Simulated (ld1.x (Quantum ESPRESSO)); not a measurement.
radium (Ra): what ld1.x (Quantum ESPRESSO) 7.5 does with a changed input

Command:

```bash
ld1.x < Ra.in > Ra.out
```

Input:

```
&input
   title='Ra', zed=88., rel=1, dft='PZ', iswitch=3, isic=1,
   config='[Rn] 5f-2 6d0 7s1.5 7p0',
   nld=4, rlderiv=3.60, eminld=-5.0, emaxld=5.0, deld=0.02
 /
 &inputp
   pseudotype=2, tm=.true., lloc=2,
   nlcc=.false.,
   file_pseudopw='Ra.UPF', file_wfcaegen='ae.wfc', file_wfcncgen='nc.wfc', file_beta='beta', file_chi='chi'
 /
4
6S  1  0   2.00   0.00  2.75  2.75  0.0
6P  2  1   6.00   0.00  2.00  2.00  0.0
5F  4  3  -2.00   0.40  2.90  2.90  0.0
6D  3  2   0.00   0.00  3.30  3.30  0.0
 &test
   configts(1)='6s2 6p6 6d0 7s1.5 7p0'
 /
```

This is an input that runs to its end, with one change: self-interaction correction asked for in a generation. The unchanged file is no sound one. The potential misses its own reference levels by up to 0.6 eV.

Problem. How does the run end?

Solution. The program refuses the input: "ld1_readin: SIC available with all-electron only".

```
Program LD1 v.7.5

 %%%%%%%%%%%%%%%%%%%%%%%%%%%%%%%%%%%%%%%%%%%%%%%%%%%%%%%%%%%%%%%%%%%%%%%%%%%%%%
     Error in routine ld1_readin (1):
     SIC available with all-electron only
 %%%%%%%%%%%%%%%%%%%%%%%%%%%%%%%%%%%%%%%%%%%%%%%%%%%%%%%%%%%%%%%%%%%%%%%%%%%%%%

     stopping ...
```
